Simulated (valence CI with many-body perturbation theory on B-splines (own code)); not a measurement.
**Rn73+: magnetic and hyperfine properties of the levels**

Computed by relativistic CI+MBPT: three valence electrons over a frozen Dirac-Fock core [Ne], a basis of 11 s, 11 p, 9 d, 7 f, 5 g, 2 h, 1 i functions for each j, with the one-electron correlation potential Σ1, the two-electron term Σ2, the three-electron term Σ3, Breit, model QED; selected CI, second order for the rest (own B-spline code, finite nucleus).

No measured spectrum was set against this ion. As an estimate, large intervals hold to a few tenths of a per cent, small ones and those within an open d or f shell to about a per cent.

A/g_I is the dipole constant over the nuclear g factor μ/I (μ in nuclear magnetons, uniformly magnetised nucleus), B/Q the quadrupole constant per barn. Both hold the static response of the core; the bare values leave it out. Large factors of s and p1/2 electrons are usually good to 5 to 10 %; those of open d and f shells near neutrality can be off by tens of per cent, and small factors of p3/2, d and f electrons come from cancelling terms and can be off by a factor of two or in sign, in half-filled shells by more. B is blank for J = 1/2, where it vanishes, and for nearly pure S terms. Energies count from the lowest level.

Levels are named by their leading jj configuration (3d3/2^4 stands for four electrons in 3d with j = 3/2), which in mixed levels can hold well under half, so a name can repeat and another be missing. Letters in brackets count levels of one name in rising energy.

```
                        Level  E (× 10³ cm⁻¹)      g  A/g_I (MHz)  A/g_I bare  B/Q (MHz/b)  B/Q bare
           (3s^2 3p1/2) J=1/2            0.00  0.639      4300000     4230000                       
           (3s 3p1/2^2) J=1/2          1739.5  2.049     1.24e+07    1.21e+07                       
           (3s^2 3p3/2) J=3/2          6074.9  1.315       376000      374000       773000    764000
   (3s 3p1/2 3p3/2) J=3/2 [a]          7505.4  1.606      2600000     2560000       630000    624000
       (3s 3p1/2 3p3/2) J=5/2          7688.1  1.321      3540000     3480000       679000    671000
   (3s 3p1/2 3p3/2) J=3/2 [b]          7870.8  0.968       417000      416000       316000    314000
       (3s 3p1/2 3p3/2) J=1/2          7986.3  1.283     -4920000    -4810000                       
           (3s^2 3d3/2) J=3/2          8383.5  0.832        39200       47300       201000    202000
   (3s 3p1/2 3d3/2) J=3/2 [a]          9526.3  0.773      -524000     -507000       299000    299000
           (3s^2 3d5/2) J=5/2          9599.6  1.185       115000      119000       157000    159000
        (3p1/2^2 3p3/2) J=3/2          9665.7  1.002       342000      343000       476000    472000
       (3s 3p1/2 3d3/2) J=5/2          9741.7  1.005      3450000     3390000        89100     92900
       (3s 3p1/2 3d3/2) J=1/2           10010  0.409     -5240000    -5130000                       
   (3s 3p1/2 3d3/2) J=3/2 [b]           10105  1.263      2950000     2910000       180000    179000
   (3s 3p1/2 3d5/2) J=5/2 [a]           11066  1.344      1150000     1140000       148000    151000
       (3s 3p1/2 3d5/2) J=7/2           11217  1.226      2440000     2400000        75300     79000
   (3s 3p1/2 3d5/2) J=5/2 [b]           11314  1.029       -35600      -27200       152000    153000
       (3s 3p1/2 3d5/2) J=3/2           11350  1.111     -3080000    -3020000        85600     87400
        (3p1/2^2 3d3/2) J=3/2           11663  0.774       206000      208000       136000    140000
        (3p1/2^2 3d5/2) J=5/2           13147  1.185        68700       77700       126000    129000
           (3s 3p3/2^2) J=5/2           13688  1.434      2790000     2750000       102000    101000
           (3s 3p3/2^2) J=1/2           14058  1.939     1.25e+07    1.23e+07                       
           (3s 3p3/2^2) J=3/2           14127  1.184     -2050000    -2000000       -80300    -79300
        (3p1/2 3p3/2^2) J=5/2           15556  1.183      1780000     1750000        46000     45700
        (3p1/2 3p3/2^2) J=3/2           15626  1.424        99800      110000       -11500    -11600
        (3p1/2 3p3/2^2) J=1/2           15784  1.188      7550000     7410000                       
   (3s 3p3/2 3d3/2) J=3/2 [a]           15821  1.257       932000      923000        19800     17100
   (3s 3p3/2 3d3/2) J=1/2 [a]           15846  1.626      2120000     2100000                       
       (3s 3p3/2 3d3/2) J=7/2           15889  1.203      2010000     1980000       875000    869000
   (3s 3p3/2 3d3/2) J=5/2 [a]           15891  1.175       871000      864000       381000    376000
   (3s 3p3/2 3d3/2) J=3/2 [b]           16182  0.991       674000      669000      -390000   -385000
   (3s 3p3/2 3d3/2) J=5/2 [b]           16289  0.974      -309000     -295000       401000    401000
   (3s 3p3/2 3d3/2) J=1/2 [b]           16358  0.612      3030000     2970000                       
       (3s 3p3/2 3d5/2) J=9/2           16941  1.315      1550000     1530000       938000    932000
   (3s 3p3/2 3d5/2) J=5/2 [a]           17158  1.338      2360000     2320000      -417000   -412000
   (3s 3p3/2 3d5/2) J=7/2 [a]           17233  1.257      1010000     1000000       431000    429000
   (3s 3p3/2 3d5/2) J=3/2 [a]           17276  1.132     -1190000    -1160000      -440000   -436000
   (3s 3p3/2 3d5/2) J=7/2 [b]           17433  1.190      -253000     -240000       452000    452000
(3p1/2 3p3/2 3d3/2) J=5/2 [a]           17468  0.944      1140000     1130000       -56000    -54000
       (3s 3p3/2 3d5/2) J=1/2           17509  0.732     -4040000    -3960000
```

Time and hardware: the calculation behind this needed 94 s of wall time on one thread of Arm Neoverse V1. The host was shared with other jobs.
